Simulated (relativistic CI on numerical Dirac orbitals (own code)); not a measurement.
**One change at a time: Hs⁸⁰⁺**

Base calculation: Dirac-Coulomb-Breit CI, KLI orbitals optimised for each configuration, model QED, unscaled Slater integrals.

CI space (outside the closed core [Ne] 3s2): 3p6.3d10, 3p6.3d9.4s, 3p6.3d9.4p, 3p6.3d9.4d, 3p5.3d10.4s, 3p6.3d9.4f, 3p6.3d8.4s2, 3p5.3d10.4p, 3p6.3d8.4s.4p, 3p6.3d8.4s.4d, 3p5.3d10.4d, 3p6.3d9.5s, 3p6.3d8.4p2, 3p5.3d9.4s2, 3p5.3d10.4f, 3p6.3d9.5p. Levels of other configurations are missing.

Variants: (1) configuration mixing switched off; (2) QED terms removed. Shifts of the energy above 3p6.3d10 1S_0, in eV, for the lowest level and the first level of each name with at least 55 % of one term (blank where a level changes its place among those of its configuration and J or its character, or is not in the variant):

```tsv
Level	Base	Δ(1)	Δ(2)
3p6.3d10 1S_0	0.00	0.00	0.00
3p6.3d9.4s 3D_3	3717.10	-0.17	-7.43
3p6.3d9.4s 1D_2	3720.80	-0.10	-7.42
3p6.3d9.4s 3D_1	4118.61	-0.25	-8.21
3p6.3d9.4s 3D_2	4120.50	-0.34	-8.21
3p6.3d9.4p 3F°_2	4311.19	-0.41	-2.58
3p6.3d9.4p 3F°_4	4711.46	-0.40	-1.68
3p6.3d9.4p 3D°_3	4720.47	-0.57	-1.68
3p5.3d10.4s 3P°_2	4773.21	-6.01	-3.27
3p5.3d10.4s 1P°_1	4780.57	-6.64	-3.25
3p6.3d9.4p 3P°_0	5108.57	-0.24	-2.47
3p6.3d9.4d 1P_1	5120.76	+0.05	-0.20
3p6.3d9.4d 3G_5	5123.19	-0.59	-0.21
3p6.3d9.4d 3D_3	5130.77	-0.47	-0.21
3p6.3d9.4d 3F_4	5133.88	-0.69	-0.21
3p6.3d9.4d 3P_0	5181.76	+0.39	-0.24
3p6.3d9.4d 3G_3	5375.99	-0.68	-0.71
3p6.3d9.4f 3P°_0	5377.80	-0.09	+0.19
3p6.3d9.4f 3P°_1	5384.59	-0.27	+0.18
3p6.3d9.4d 3F_2	5386.86	-0.79	-0.71
3p6.3d9.4f 3H°_6	5434.36	-0.76	+0.03
3p6.3d9.4d 1S_0	5436.99	+4.82	-0.64
```

At this charge energies of transitions that change n are usually good to better than 1 %, and those within a shell (Δn = 0) to a few per cent.

Ionisation energy from the two ground configurations alone: base 11194.1 eV. The NIST ASD value (theoretical) is 11200 eV.

LS names give the leading component of a level, which can be under half, so a name can repeat, a term be missing and a line seem to break the LS rules.

Timing: 3 timed runs behind this needed 0.78 to 1.5 s of wall time each, on one thread (processor not recorded).
